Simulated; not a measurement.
Reaction (ligand exchange at the Al–C bond): `C=C(I)[CH2][AlH2]` + `CB(N)F` → `CB(F)[NH][AlH2]` + `C=C(C)I`

Computed with an electronic-structure code on PBE0-D4/def2-TZVP structures; ΔE is electronic, products minus reactants. CBS: MP2 limit from def2 TZ/QZ plus the TZ coupled-cluster correction, frozen cores. Functionals use def2-TZVPP. def2 core potentials past Kr. For I outer-core shells are correlated without core-valence functions, which leaves a few kJ/mol of doubt a bond. One conformer a species, not always the lowest. Close contacts that the SMILES don't draw, and that count in the energies: Al···I 2.94 Å in `C=C(I)[CH2][AlH2]`; Al···F 2.01 Å in `CB(F)[NH][AlH2]`.

CCSD(T)/CBS gives -19.6 kcal/mol.

(1) Another level gave -18.1 kcal/mol. Which?
A. HF/def2-TZVPP
B. CCSD(T)/def2-TZVPP
C. PBE/def2-TZVPP
D. r2SCAN-D4/def2-TZVPP

Largest T1 diagnostic among the species: 0.012.

Results:

(1) D. r2SCAN-D4 -18.1, HF/def2-TZVPP -23.5, PBE -15.6, CCSD(T)/def2-TZVPP -19.9 kcal/mol.

The D4 term adds +1.2 kcal/mol with B3LYP and +0.6 kcal/mol with PBE0; it sums over pairs of atoms, weighted by their polarisabilities, and B3LYP, whose exchange is more repulsive, gets the larger term. In def2-TZVPP, CCSD(T) changes the Hartree–Fock value by +3.6 kcal/mol (the triples alone add +0.8 kcal/mol) and MP2 changes it by +4.3 kcal/mol. From PBE to PBE0 (25 % exact exchange), in def2-TZVPP and without D4, ΔE moves by −1.4 kcal/mol.

B3LYP here is the variant with VWN-RPA as its local correlation; programs differ in this.

CCSD(T)/CBS has its own doubt, a few kJ/mol and more with outer-core shells, so smaller differences from it don't rank the levels.

Wall-clock times of runs on species here (9 to 11 atoms): PBE0-D4/def2-TZVPP single point (4 runs), 2 to 4.1 s each on 2 to 4 threads; CCSD(T)/def2-TZVPP single point (4 runs), 3.1 s to 5.1 min each on 2 to 4 threads, plus one NVIDIA H100 GPU for one of the runs. They ran on various AMD EPYC and Arm Neoverse processors. The hosts and some GPUs were shared, and the program was a development build.
